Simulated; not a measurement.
Results of a calculation; reference values are marked as such.
Task: Isoelectronic series with 60 electrons, each ion in its NIST ground configuration. Code: a radial shooting solver on a logarithmic mesh with Libxc functionals. Model: Dirac Kohn-Sham, BLYP, spin-unpolarised, spherical densities, finite nucleus; open shells are shared between the two j in proportion to 2j + 1; Fermi nuclear charge, rms radius of each element as measured or else 0.836 A^(1/3) + 0.57 fm. Total energies (hartree) and orbital eigenvalues (eV) (* marks an orbital that is empty in some or all of the ions):

ion             configuration  E (hartree)      4f7/2      4f5/2     5p3/2*
Nd               [Xe] 4f4 6s2   -9630.1226    -1.3520    -1.7543   -20.9165
Er8+   [Kr] 4d10 4f10 5s2 5p2  -13080.7405  -128.3636  -129.6606  -134.0413
Os16+      [Kr] 4d10 4f12 5s2  -17189.0753  -390.0714  -393.3142  -336.8995
Po24+          [Kr] 4d10 4f14  -22002.6792  -757.3135  -763.8544  -613.8111
U32+           [Kr] 4d10 4f14  -27587.5803  -1258.261  -1270.352  -974.2102

Estimate the row of Fm40+ ([Kr] 4d10 4f14).

Result: E (hartree) -34043.9237; 4f7/2 -1869.998; 4f5/2 -1890.380; 5p3/2* -1411.453.

Time and hardware: 6 timed runs behind this took 0.1 to 0.14 s of wall time each (median 0.11 s), on one thread (processor not recorded).
